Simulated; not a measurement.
Th3+, configuration [Rn] 5f(up 1, down 0).

All-electron calculation, non-relativistic Kohn-Sham, TPSS, spin-polarised, spherical densities, point nucleus; meta-GGA in the generalised Kohn-Sham scheme; relativity is left out, which matters for an element this heavy. Program: a radial shooting solver on a logarithmic mesh with Libxc functionals.

Energy parts (Ry):
part                        energy
total                  -48724.0227
kinetic                 48714.0655
electron-nucleus      -115458.8610
Hartree                 18858.3277
exchange-correlation     -837.5549

Orbitals (lengths in bohr, moments of r in powers of bohr; <r^-3> diverges for s and p1/2; r(max) is where P^2 peaks):
orbital,occ.,eigenvalue (Ry),<r^-3>,r(max)
1s up,1,-7058.206,-,0.01116
1s down,1,-7058.206,-,0.01116
2s up,1,-1218.968,-,0.06039
2s down,1,-1218.968,-,0.06039
2p up,3,-1178.047,26250,0.04676
2p down,3,-1178.047,26250,0.04676
3s up,1,-305.6746,-,0.1634
3s down,1,-305.6668,-,0.1634
3p up,3,-285.8269,5908,0.1532
3p down,3,-285.8199,5909,0.1532
3d up,5,-248.8892,1072,0.1197
3d down,5,-248.8841,1072,0.1197
4s up,1,-77.10538,-,0.3576
4s down,1,-77.10334,-,0.3576
4p up,3,-68.02114,1502,0.3546
4p down,3,-68.01871,1502,0.3546
4d up,5,-51.16476,248.9,0.3427
4d down,5,-51.16119,248.8,0.3428
4f up,7,-27.95338,62.74,0.2931
4f down,7,-27.94664,62.74,0.2931
5s up,1,-17.88287,-,0.7440
5s down,1,-17.85335,-,0.7436
5p up,3,-14.45143,342.3,0.7689
5p down,3,-14.41755,343.1,0.7684
5d up,5,-8.51464,46.52,0.8325
5d down,5,-8.47184,46.68,0.8316
5f up,1,-2.07865,5.425,1.078
5f down,0,-2.03040,5.398,1.077
6s up,1,-4.05750,-,1.604
6s down,1,-4.02135,-,1.607
6p up,3,-3.08948,57.80,1.750
6p down,3,-3.05883,57.02,1.753

The highest occupied level is 5f up at -28.281 eV. Virial ratio -V/T = 2.00020. Summed over all electrons, <r^2> = 55.36 bohr^2, which gives a Langevin (diamagnetic) susceptibility term of -43.8 x 10^-6 cm^3/mol. The spin density at the nucleus is -0.1108 e/bohr^3 (1s 0.0004, 2s -0.0226, 3s -0.1690, 4s 0.1242, 5s -0.8093, 6s 0.7655).

Run time: the calculation behind this took 0.31 s of wall time on one thread (processor not recorded).
